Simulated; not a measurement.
Reactions of `[CH3][Al]([AlH2])[CH2]Cl`.

Computed with an electronic-structure code on PBE0-D4/def2-TZVP structures; ΔE is electronic, products minus reactants. CBS: MP2 limit from def2 TZ/QZ plus the TZ coupled-cluster correction, frozen cores. This one scheme is used for every species, atoms too. Functionals use def2-TZVPP. B3LYP here is the variant with VWN-RPA as its local correlation; programs differ in this. No spin–orbit coupling; open shells (•) take unrestricted orbitals. Spin–orbit coupling would lower the free atoms: a little for Al, C, Cl. Each species was taken in one conformer, which may not be the lowest. Close contacts that the SMILES don't draw, and that count in the energies: Cl···Al 2.50 Å in `[CH3][Al]([AlH2])[CH2]Cl`; Cl···Al 2.50 Å in `[CH3][Al]([CH3])[CH2]Cl`; Cl···Al 2.60 Å in `[CH3][Al]([OH])[CH2]Cl`.

```csv
reaction,B3LYP-D4 (eV),CCSD(T)/CBS(def2) (eV)
`[CH3][Al]([AlH2])[CH2]Cl` → 2 Al• + 2 C• + Cl• + 7 H•,39.03,39.27
`[CH3][Al]([AlH2])[CH2]Cl` → `[CH3][Al]([CH3])[AlH][Cl]`,-2.37,-2.40
`[CH3][Al]([AlH2])[CH2]Cl` + SiH₄ → `[CH3][Al]([AlH2])[SiH3]` + `CCl`,0.03,0.06
`[CH3][Al]([AlH2])[CH2]Cl` + CH₄ → `[CH3][Al]([CH3])[CH2]Cl` + `[AlH3]`,0.09,0.11
`[CH3][Al]([AlH2])[CH2]Cl` + H₂O → `[CH3][Al]([OH])[CH2]Cl` + `[AlH3]`,-1.43,-1.33
`[CH3][Al]([AlH2])[CH2]Cl` + H₂O → `[CH3][Al]([OH])[AlH2]` + `CCl`,-1.40,-1.32
`[CH3][Al]([AlH2])[CH2]Cl` + NH₃ → `[CH3][Al]([NH2])[AlH2]` + `CCl`,-0.93,-0.90
```

Largest T1 diagnostic: 0.018, for Al•.

Wall times of runs on species here (3 to 13 atoms): PBE0-D4/def2-TZVPP single point (13 runs), 0.2 to 7.5 s each; B3LYP-D4/def2-TZVPP single point (13 runs), 0.25 to 12 s each; PBE0-D4/def2-TZVP relaxation (13 runs), 0.8 s to 3.6 min each; CCSD(T)/def2-TZVPP single point (13 runs), 0.3 s to 6.6 min each. They ran on 2 to 4 threads of various AMD EPYC, Arm Neoverse and Intel Xeon processors (where recorded). Some hosts were shared, and the program was a development build.
